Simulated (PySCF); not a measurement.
C2H8BFO (SMILES BF.COC), singlet, at a GFN2-xTB geometry; PBE/6-31G (PySCF).

The PySCF input:
```python
from pyscf import gto, scf, dft, solvent

mol = gto.M(
    atom='''
B     0.258629   -1.223619    0.127330
H     0.884912   -1.160325    1.139603
H     0.757109   -1.750045   -0.810704
F    -1.039604   -1.599601    0.329232
C     1.316584    1.000845   -0.669236
O     0.073873    0.390041   -0.386002
C    -0.705875    1.144395    0.527579
H     1.931717    1.090500    0.231799
H     1.830485    0.369050   -1.390264
H     1.145499    1.991623   -1.098420
H    -0.942488    2.116555    0.087864
H    -0.178892    1.283551    1.476588
H    -1.620296    0.581817    0.701760
''',
    basis='6-31g',
    charge=0,
    spin=0,
    verbose=4,
)

mf = dft.RKS(mol)
mf.xc = 'pbe'
mf.kernel()
```

Task: What does PySCF print? Leave out banner, timings and long lists.

Result: 
```
PySCF version 2.14.0

[INPUT] verbose = 4
[INPUT] num. atoms = 13
[INPUT] num. electrons = 42
[INPUT] charge = 0
[INPUT] spin (= nelec alpha-beta = 2S) = 0
[INPUT] symmetry False subgroup None
[INPUT] Mole.unit = angstrom
[INPUT] Symbol           X                Y                Z      unit          X                Y                Z       unit  Magmom
[INPUT]  1 B      0.258629000000  -1.223619000000   0.127330000000 AA    0.488737977870  -2.312304790814   0.240618827441 Bohr   0.0
[INPUT]  2 H      0.884912000000  -1.160325000000   1.139603000000 AA    1.672241324341  -2.192696465486   2.153537560733 Bohr   0.0
[INPUT]  3 H      0.757109000000  -1.750045000000  -0.810704000000 AA    1.430728656443  -3.307105755664  -1.532008528089 Bohr   0.0
[INPUT]  4 F     -1.039604000000  -1.599601000000   0.329232000000 AA   -1.964566838002  -3.022807798580   0.622158311443 Bohr   0.0
[INPUT]  5 C      1.316584000000   1.000845000000  -0.669236000000 AA    2.487983179984   1.891322943140  -1.264672752699 Bohr   0.0
[INPUT]  6 O      0.073873000000   0.390041000000  -0.386002000000 AA    0.139599738000   0.737070667351  -0.729438063534 Bohr   0.0
[INPUT]  7 C     -0.705875000000   1.144395000000   0.527579000000 AA   -1.333910428177   2.162593128322   0.996979819072 Bohr   0.0
[INPUT]  8 H      1.931717000000   1.090500000000   0.231799000000 AA    3.650416080166   2.060746338838   0.438036625948 Bohr   0.0
[INPUT]  9 H      1.830485000000   0.369050000000  -1.390264000000 AA    3.459115325124   0.697403426271  -2.627218200842 Bohr   0.0
[INPUT] 10 H      1.145499000000   1.991623000000  -1.098420000000 AA    2.164679385963   3.763622013385  -2.075712969745 Bohr   0.0
[INPUT] 11 H     -0.942488000000   2.116555000000   0.087864000000 AA   -1.781044195689   3.999709277579   0.166038896209 Bohr   0.0
[INPUT] 12 H     -0.178892000000   1.283551000000   1.476588000000 AA   -0.338056885876   2.425559856912   2.790346918819 Bohr   0.0
[INPUT] 13 H     -1.620296000000   0.581817000000   0.701760000000 AA   -3.061915680728   1.099474784616   1.326134205175 Bohr   0.0

nuclear repulsion = 192.72347349065
number of shells = 41
number of NR pGTOs = 142
number of NR cGTOs = 61
basis = 6-31g
ecp = {}

******** <class 'pyscf.dft.rks.RKS'> ********
method = RKS
initial guess = minao
damping factor = 0
level_shift factor = 0
DIIS = <class 'pyscf.scf.diis.CDIIS'>
diis_start_cycle = 1
diis_space = 8
diis_damp = 0
SCF conv_tol = 1e-09
SCF conv_tol_grad = None
SCF max_cycles = 50
direct_scf = True
direct_scf_tol = 1e-13
XC library pyscf.dft.libxc version 7.1.2
    S. Lehtola, C. Steigemann, M. J. T. Oliveira, and M. A. L. Marques,  SoftwareX 7, 1–5 (2018)
XC functionals = pbe
    J. P. Perdew, K. Burke, and M. Ernzerhof,  Phys. Rev. Lett. 77, 3865 (1996)
    J. P. Perdew, K. Burke, and M. Ernzerhof,  Phys. Rev. Lett. 78, 1396 (1997)
    J. P. Perdew, K. Burke, and M. Ernzerhof,  Phys. Rev. Lett. 77, 3865 (1996)
    J. P. Perdew, K. Burke, and M. Ernzerhof,  Phys. Rev. Lett. 78, 1396 (1997)
radial grids:
    Treutler-Ahlrichs [JCP 102, 346 (1995); DOI:10.1063/1.469408] (M4) radial grids

becke partition: Becke, JCP 88, 2547 (1988); DOI:10.1063/1.454033
pruning grids: <function nwchem_prune>
grids dens level: 3
symmetrized grids: False
atomic radii adjust function: <function treutler_atomic_radii_adjust>
small_rho_cutoff = 0
Set gradient conv threshold to 3.16228e-05
Initial guess from minao.
tot grids = 149096
init E= -280.795734858732
  HOMO = -0.335430441614339  LUMO = -0.0256394193073142  gap/eV = 8.42984
cycle= 1 E= -280.469561325393  delta_E= 0.326  |g|= 0.615  |ddm|= 2.99
  HOMO = -0.0922526348193773  LUMO = 0.0519601969376917  gap/eV = 3.92423
cycle= 2 E= -280.306469367348  delta_E= 0.163  |g|= 1.17  |ddm|= 2.05
  HOMO = -0.201169329826581  LUMO = 0.0322206544804393  gap/eV = 6.35086
cycle= 3 E= -280.542701990116  delta_E= -0.236  |g|= 0.103  |ddm|= 1.42
  HOMO = -0.213047568651044  LUMO = 0.0216840950635286  gap/eV = 6.38737
cycle= 4 E= -280.54504764965  delta_E= -0.00235  |g|= 0.0438  |ddm|= 0.145
  HOMO = -0.213775033994545  LUMO = 0.0258487521887609  gap/eV = 6.52050
cycle= 5 E= -280.545479850595  delta_E= -0.000432  |g|= 0.0162  |ddm|= 0.0555
  HOMO = -0.212728888356039  LUMO = 0.0255237066502816  gap/eV = 6.48318
cycle= 6 E= -280.545529454308  delta_E= -4.96e-05  |g|= 0.00492  |ddm|= 0.0148
  HOMO = -0.212579792004448  LUMO = 0.0253411997759057  gap/eV = 6.47416
cycle= 7 E= -280.54553408188  delta_E= -4.63e-06  |g|= 0.00108  |ddm|= 0.0047
  HOMO = -0.212687403098553  LUMO = 0.0253535949477799  gap/eV = 6.47743
cycle= 8 E= -280.545534436159  delta_E= -3.54e-07  |g|= 0.000118  |ddm|= 0.00141
  HOMO = -0.212697065538421  LUMO = 0.0253611236161526  gap/eV = 6.47789
cycle= 9 E= -280.545534439394  delta_E= -3.24e-09  |g|= 1.61e-05  |ddm|= 0.000152
  HOMO = -0.212698368195757  LUMO = 0.0253608078057246  gap/eV = 6.47792
cycle= 10 E= -280.545534439463  delta_E= -6.91e-11  |g|= 4.14e-06  |ddm|= 2.92e-05
  HOMO = -0.212698075289327  LUMO = 0.0253604820490074  gap/eV = 6.47790
Extra cycle  E= -280.545534439458  delta_E= 4.32e-12  |g|= 6.54e-06  |ddm|= 1.05e-05
converged SCF energy = -280.545534439458
```
